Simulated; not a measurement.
Total energies of ReO3(vinyl) (C₂H₃O₃Re) from the program at PBE-D4/def2-TZVP, gas phase (1 Eh = 27.2114 eV = 2625.5 kJ/mol). The reference geometry is relaxed at r2SCAN-D4/def2-SVP.

```xyz
9

Re    0.044    0.441   -1.327
O     0.692    2.014   -1.521
O     1.160   -0.789   -1.738
O    -1.452    0.274   -2.142
C    -0.356    0.219    0.671
C     0.171   -0.760    1.427
H    -1.044    0.952    1.118
H     0.860   -1.509    1.021
H    -0.076   -0.843    2.493
```

```
                state                       geometry  energy (Eh)
     charge 0 singlet                      reference   -381.96247
     charge 1 doublet                      reference   -381.56505
     charge 1 doublet  relaxed at r2SCAN-D4/def2-SVP   -381.57426
     charge 0 triplet  relaxed at r2SCAN-D4/def2-SVP   -381.87743
free Re atom (sextet)                              –    -78.20506
free O atom (triplet)                              –    -75.00967
free C atom (triplet)                              –    -37.79597
free H atom (doublet)                              –     -0.49962
```

In the def2 sets Re takes a core potential; there is no spin–orbit coupling.

(1) Work out the vertical ionisation energy to the doublet.

(2) How much does the charge 1 doublet relax, and what is the adiabatic ionisation energy?

(3) Which of the charge 0 states is lowest, and how far above it are the others?

(4) What is the binding energy per atom against free atoms?

(1) E(charge 1 doublet) − E(charge 0 singlet) = -381.56505 − (-381.96247) = 0.39742 Eh = 10.81 eV. For comparison, −ε of the highest occupied level is 7.91 eV at this level, 2.90 eV less.

(2) Relaxation: -381.56505 − (-381.57426) = 0.00921 Eh = 0.25 eV. Adiabatic ionisation energy: 0.38821 Eh = 10.56 eV, without zero-point energy. 

(3) The singlet. triplet: -381.87743 − (-381.96247) = 0.08504 Eh = 223.3 kJ/mol.

(4) Atoms: 1 × (-78.20506) + 3 × (-75.00967) + 2 × (-37.79597) + 3 × (-0.49962) = -380.32487 Eh. Binding: -380.32487 − (-381.96247) = 1.63760 Eh = 44.56 eV, or 4.95 eV for each of 9 atoms (no zero-point energy, no counterpoise term).

At PBE-D4/def2-TZVP the gap within one spin of the charge 1 doublet nearly closes, so an electron or hole may be smeared out by delocalisation error.

Timing: 4 timed runs behind this (PBE-D4/def2-TZVP single point; inputs of 9 atoms) needed 1 to 5 s of wall time each, on 4 threads of Intel Xeon 6975P-C. Launch command: `dft run in.yaml --threads 4 --pin off --events-out ev --progress --plain --max-ram 8704MiB`. The hosts were shared with other jobs. The program was a development build.
